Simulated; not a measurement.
The numbers below are computed, except where a source is named.
Neutral meitnerium, configuration [Rn] 5f14 6d7 7s2 (a chosen configuration; the ground configuration is not known).

Code: a radial shooting solver on a logarithmic mesh with Libxc functionals. Model: Dirac Kohn-Sham, PBE, spin-unpolarised, spherical densities, point nucleus; open shells fill j = l - 1/2 first.

Energy parts (eV):
total: -1199147.12
kinetic: 1693739.62
electron-nucleus: -3305855.62
Hartree: 431126.37
exchange-correlation: -18157.49

Orbitals (lengths in bohr, moments of r in powers of bohr):
orbital  occ.  eigenvalue (eV)      <r>   <1/r>
1s1/2       2        -178935.5  0.01026   178.2
2s1/2       2        -35874.96  0.04220   47.15
2p1/2       2        -34716.53  0.03314   46.77
2p3/2       4        -25379.09  0.04605   27.82
3s1/2       2        -9524.817   0.1116   16.53
3p1/2       2        -9011.347   0.1037   16.35
3p3/2       4        -6766.640   0.1268   11.29
3d3/2       4        -6036.025   0.1082   11.20
3d5/2       6        -5641.455   0.1145   10.41
4s1/2       2        -2671.232   0.2399   7.020
4p1/2       2        -2431.691   0.2362   6.874
4p3/2       4        -1799.396   0.2786   5.157
4d3/2       4        -1447.178   0.2704   4.989
4d5/2       6        -1342.704   0.2818   4.710
4f5/2       6        -879.6398   0.2616   4.491
4f7/2       8        -849.2713   0.2669   4.387
5s1/2       2        -668.2682   0.4778   3.220
5p1/2       2        -565.0769   0.4882   3.093
5p3/2       4        -388.5284   0.5732   2.428
5d3/2       4        -244.0458   0.6110   2.220
5d5/2       6        -218.8223   0.6373   2.105
5f5/2       6         -51.3417   0.7684   1.699
5f7/2       8         -46.4367   0.7881   1.654
6s1/2       2        -111.6179   0.9990   1.397
6p1/2       2         -76.7907    1.081   1.272
6p3/2       4         -43.2495    1.331  0.9825
6d3/2       4          -6.9958    1.901  0.6865
6d5/2       3          -4.8286    2.093  0.6246
7s1/2       2          -8.0921    2.694  0.4749

The highest occupied level is 6d5/2 at -4.829 eV. The density falls to 0.001 e/bohr^3 at r = 4.54 bohr. Summed over all electrons, <r^2> = 82.00 bohr^2, which gives a Langevin (diamagnetic) susceptibility term of -64.9 x 10^-6 cm^3/mol.

Run time: the calculation behind this needed 0.18 s on one thread (processor not recorded).
